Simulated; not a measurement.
Reaction (silylene formation by 1,1-elimination): `C[SiH2][NH][ZnH]` → `[SiH2]` + `C[NH][ZnH]`

Isolated molecules relaxed with PBE0-D4/def2-TZVP; ΔE leaves out vibrations. CCSD(T)/CBS adds triple-zeta CCSD(T) − MP2 to the extrapolated MP2 energy (def2 sets, frozen cores). This one scheme is used for every species. Functionals use def2-TZVPP. Scalar relativity is left out up to krypton. One conformer a species, not always the lowest.

`C[SiH2][NH][ZnH]`:

```xyz
11

C    -1.170   -0.758   -0.440
Si    0.595   -0.300   -0.859
N     1.196    0.729    0.373
Zn    0.297    1.295    1.855
H    -1.229   -1.291    0.513
H    -1.585   -1.416   -1.208
H    -1.811    0.126   -0.385
H     0.619    0.352   -2.205
H     1.400   -1.552   -0.997
H     2.147    1.052    0.264
H    -0.459    1.763    3.088
```

`[SiH2]`:

Z-matrix (Å, degrees):
```
Si
H 1 1.525
H 1 1.525 2 91.2
```

`C[NH][ZnH]`:

```xyz
8

C     1.040    0.233   -0.209
N    -0.113   -0.247    0.515
Zn   -1.846   -0.244   -0.007
H     1.778   -0.557   -0.405
H     0.745    0.632   -1.183
H     1.563    1.045    0.315
H     0.136   -0.619    1.417
H    -3.304   -0.243   -0.443
```

```tsv
level	ΔE (kJ/mol)
PBE0-D4	398.3
B2PLYP	385.3
r2SCANh	412.2
r2SCAN0	414.1
LC-ωPBE	404.7
MP2/def2-SVP	391.5
MP2/def2-QZVPP	417.4
CCSD/CBS(def2)	390.7
```

What does CCSD(T)/CBS give? (An estimate is asked.)

The program gave: +395.0 kJ/mol. The listed levels differ from it by 3.3, -9.7, 17.2, 19.1, 9.7, -3.5, 22.4, -4.3 kJ/mol.

Largest T1 diagnostic among the species: 0.015.

The D4 term adds +15.7 kJ/mol with B3LYP and +8.5 kJ/mol with PBE0; it sums over pairs of atoms, weighted by their polarisabilities, and B3LYP, whose exchange is more repulsive, gets the larger term. In def2-TZVPP, CCSD(T) changes the Hartree–Fock value by +12.1 kJ/mol (the triples alone add +4.3 kJ/mol) and MP2 by +37.8 kJ/mol.

B3LYP here is the variant with VWN-RPA as its local correlation; programs differ in this.

Wall-clock times of runs on species here (3 to 11 atoms): CCSD(T)/def2-SVP single point, 0.15 s on 2 threads; CCSD(T)/def2-TZVPP single point, 0.35 s on 2 threads; PBE0-D4/def2-TZVPP single point (3 runs), 0.25 to 2.9 s each on 2 to 4 threads; CCSD(T)/def2-QZVPP single point, 2.1 s on 2 threads; PBE0-D4/def2-TZVP relaxation (3 runs), 1.3 to 52 s each on 2 to 4 threads; PBE0-D4/def2-TZVP vibrational analysis (3 runs), 0.9 s to 2.6 min each on 2 to 4 threads. They ran on Intel Xeon Platinum 8488C or Intel Xeon Platinum 8581C (where recorded). Some hosts were shared, so the times are rough. The program was a development build.
